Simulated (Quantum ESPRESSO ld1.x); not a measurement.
The numbers below are computed, except where a source is named.
Np24+, configuration [Xe] 4f14 5d1 (the NIST ground configuration). Level of theory: Dirac Kohn-Sham, LDA (Slater exchange, Perdew-Zunger correlation), spin-unpolarised, spherical densities, point nucleus; open shells are shared between the two j in proportion to 2j + 1 (ld1.x of Quantum ESPRESSO 7.5).

Normalised radial functions P(r) = r R(r) (large component), r in bohr:

```
   r/bohr * 4d5/2 (the largest magnitude, 1.9, reaches the edge; | marks zero)
0.0005396                             *
0.0008051                             *
 0.001201                             *
 0.001792                             *
 0.002652                             *
 0.003956                             *
 0.005901                             *
 0.008804                             *
  0.01313                             |*
  0.01959                             | *
  0.02923                             |   *
  0.04326                             |       *
  0.06453                             |             *
  0.09627                             |               *
   0.1436                             |     *
   0.2143              *              |
   0.3196  *                          |
   0.4768           *                 |
   0.7057                        *    |
    1.053                             *
    1.571                             *
    2.343                             *
```

4d5/2: eigenvalue -1303.3 eV, 1 radial node at r = 0.164 bohr, <r> = 0.353 bohr, 90 % of the charge inside 0.521 bohr.

The run behind this took 0.79 s on one thread (processor not recorded).
